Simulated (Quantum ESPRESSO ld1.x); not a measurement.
All-electron atom: Po19+ in [Kr] 4d10 4f14 5s2 5p3.

Method: Dirac Kohn-Sham, BLYP, spin-unpolarised, spherical densities, point nucleus; open shells are shared between the two j in proportion to 2j + 1; computed with ld1.x of Quantum ESPRESSO 7.5.

Energy parts (hartree):
| part | energy |
|---|---|
| total | -22117.59 |
| kinetic | 26019.07 |
| electron-nucleus | -55156.50 |
| Hartree | 7411.99 |
| exchange-correlation | -392.14 |

Orbitals (lengths in bohr, moments of r in powers of bohr; <r^-3> diverges for s and p1/2):
| orbital | occ. | eigenvalue (hartree) | <r^-3> | small-component weight |
|---|---|---|---|---|
| 1s1/2 | 2 | -3438.43 | - | 1.03e-01 |
| 2s1/2 | 2 | -633.131 | - | 2.40e-02 |
| 2p1/2 | 2 | -609.172 | - | 2.41e-02 |
| 2p3/2 | 4 | -518.819 | 25490 | 2.10e-02 |
| 3s1/2 | 2 | -165.442 | - | 8.11e-03 |
| 3p1/2 | 2 | -154.629 | - | 8.05e-03 |
| 3p3/2 | 4 | -134.298 | 6089 | 7.16e-03 |
| 3d3/2 | 4 | -116.695 | 1073 | 7.05e-03 |
| 3d5/2 | 6 | -112.397 | 866.2 | 6.82e-03 |
| 4s1/2 | 2 | -50.1866 | - | 2.84e-03 |
| 4p1/2 | 2 | -45.4560 | - | 2.75e-03 |
| 4p3/2 | 4 | -40.3627 | 1537 | 2.41e-03 |
| 4d3/2 | 4 | -32.6863 | 249.0 | 2.21e-03 |
| 4d5/2 | 6 | -31.7270 | 196.5 | 2.13e-03 |
| 4f5/2 | 6 | -21.7126 | 45.53 | 1.80e-03 |
| 4f7/2 | 8 | -21.4813 | 43.12 | 1.76e-03 |
| 5s1/2 | 2 | -20.4800 | - | 9.52e-04 |
| 5p1/2 | 1 | -18.6500 | - | 8.89e-04 |
| 5p3/2 | 2 | -17.3301 | 408.2 | 8.06e-04 |

The highest occupied level is 5p3/2 at -471.58 eV. Summed over all electrons, <r^2> = 10.23 bohr^2, which gives a Langevin (diamagnetic) susceptibility term of -8.1 x 10^-6 cm^3/mol.

Run time: the calculation behind this needed 1.3 s on one thread (processor not recorded).
